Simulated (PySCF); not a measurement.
Two-component Hartree-Fock for Po⁷²⁺ (polonium, charge +72)

Start: [Ne] 3s2. Calculated with PySCF 2.14 in an even-tempered Gaussian basis (17 s from 9.4 bohr⁻², ratio 2.6; 14 p from 12 bohr⁻², ratio 2.6; 6 d from 13 bohr⁻², ratio 2.8; 4 f from 170 bohr⁻², ratio 2.8): generalised Hartree-Fock with the X2C-1e Hamiltonian and a Gaussian nucleus; spin-orbit coupling (SO) screened by Boettger's factors.

```csv
spinor shell,electrons,"ε, screened SO (eV)",weight of nominal j (screened SO),"rms radius, screened SO (bohr)"
1s1/2,2,-100371.1,1.000,0.0175
2s1/2,2,-23433.7,1.000,0.0695
2p1/2,2,-22823.6,1.000,0.0586
2p3/2,4,-20292.9,1.000,0.0667
3s1/2,2,-9557.9,1.000,0.166
```

```json
{"quantity": "E (hartree)", "screened SO": "-15423.78512"}
{"quantity": "M_J", "screened SO": "0"}
{"quantity": "⟨J²⟩", "screened SO": "0.000"}
{"quantity": "⟨L²⟩", "screened SO": "0.062"}
{"quantity": "⟨S²⟩", "screened SO": "0.062"}
```

Breit and QED terms are absent; they matter most for the inner s and p1/2 levels.

Densities and radii are taken from the X2C orbitals without a picture-change correction, which distorts them close to the nucleus.
